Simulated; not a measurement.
Species: C4H3O2, charge -1, multiplicity 1. It need not be the lowest isomer of its formula. Whether it binds its extra electron was not tested at this geometry. 
Geometry from a B3LYP-D3(BJ)/def2-TZVP optimisation:
SMILES: c1oc(c[c-]1)O
```xyz
9

O      1.9937     0.0377     0.0450
C      0.6166     0.1259     0.0163
C     -0.2242     1.1874     0.0193
C     -1.6143     0.7032    -0.0214
C     -1.4396    -0.6346    -0.0449
O     -0.0254    -1.0500    -0.0220
H      2.1909    -0.9056     0.0301
H      0.1077     2.2181     0.0477
H     -2.0763    -1.5064    -0.0768
```
Charge -1, spin multiplicity 1.

Total electronic energies in hartree. Cores are frozen in the correlated levels unless marked. Spin-orbit coupling is left out. Non-relativistic. Basis-set limits of correlation are two-point, X^-3; Hartree-Fock from the larger set.

```
level                                        program  energy (Eh)
------------------------------------  --------------  -----------
HF/STO-3G                                    unnamed   -298.78390
SVWN5/def2-TZVPD                             unnamed   -302.27889
BHLYP-D3(BJ)/def2-TZVPD              unnamed + dftd3   -304.55560
LC-wPBE-D4/def2-TZVPD                unnamed + dftd4   -304.53007
MP2/STO-3G                                   unnamed   -299.08000
MP2/cc-pVQZ                                  unnamed   -304.15261
CCSD/aug-cc-pVDZ                             unnamed   -303.84345
CCSD/aug-cc-pVQZ                             unnamed   -304.16132
CCSD(T)/CBS(aug-cc-pVTZ,aug-cc-pVQZ)         unnamed    -304.2681
```

Totals of different functionals don't rank their quality; only differences between species are comparable.
